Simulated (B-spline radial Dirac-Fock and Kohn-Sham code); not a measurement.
Form factor and incoherent scattering function of Mt¹⁰²⁺

System: meitnerium as Mt¹⁰²⁺, configuration [He] 2s2 2p3 (predicted ground configuration).

Input file task.json (cfg lists n, l and occupation; rrms is the nuclear radius in fm):

```json
{"items": [{
  "Z": 109,
  "q": 102,
  "cfg": [[1, 0, 2], [2, 0, 2], [2, 1, 3]],
  "A": 277,
  "rrms": 6.0196,
  "do": ["scatter"],
  "s": [0.0, 0.05, 0.1, 0.15, 0.2, 0.25, 0.3, 0.35, 0.4, 0.45, 0.5, 0.6, 0.7, 0.8, 0.9, 1.0, 1.1, 1.2, 1.4, 1.6, 1.8, 2.0, 2.5, 3.0, 3.5, 4.0, 5.0, 6.0],
  "pz": [0, 0.1, 0.2, 0.3, 0.4, 0.5, 0.6, 0.8, 1.0, 1.2, 1.4, 1.6, 1.8, 2.0, 2.5, 3.0, 4.0, 5.0, 7.0, 10.0, 15.0, 20.0, 30.0, 40.0, 60.0, 100.0],
  "hv_scatter": [5000, 8047.8, 10000, 17479.3, 20000, 30000, 100000, 200000]
}]}
```

Run with: `python xray_run.py task.json out`

Model: configuration-average Dirac-Fock orbitals. Program: a B-spline atomic structure program. f₀ is the Fourier transform of the spherical electron density, S the Waller-Hartree incoherent function, and s = sin θ/λ.

```
s (Å⁻¹)     f₀      S
      0  7.000  0.000
   0.05  7.000  0.000
    0.1  6.999  0.001
   0.15  6.998  0.002
    0.2  6.997  0.004
   0.25  6.995  0.007
    0.3  6.993  0.010
   0.35  6.990  0.013
    0.4  6.987  0.018
   0.45  6.984  0.022
    0.5  6.980  0.027
    0.6  6.972  0.039
    0.7  6.961  0.053
    0.8  6.950  0.070
    0.9  6.936  0.088
      1  6.922  0.108
    1.1  6.905  0.131
    1.2  6.888  0.155
    1.4  6.848  0.210
    1.6  6.802  0.272
    1.8  6.751  0.341
      2  6.695  0.417
    2.5  6.533  0.634
      3  6.343  0.883
    3.5  6.130  1.156
      4  5.898  1.446
      5  5.398  2.048
      6  4.879  2.638
```

f₀ starts at the number of electrons, 7. The sum of ⟨r²⟩ over the electrons is 0.01071 bohr².

Values without a named source are computed, but for edge energies of neutral atoms, which are taken from tables.
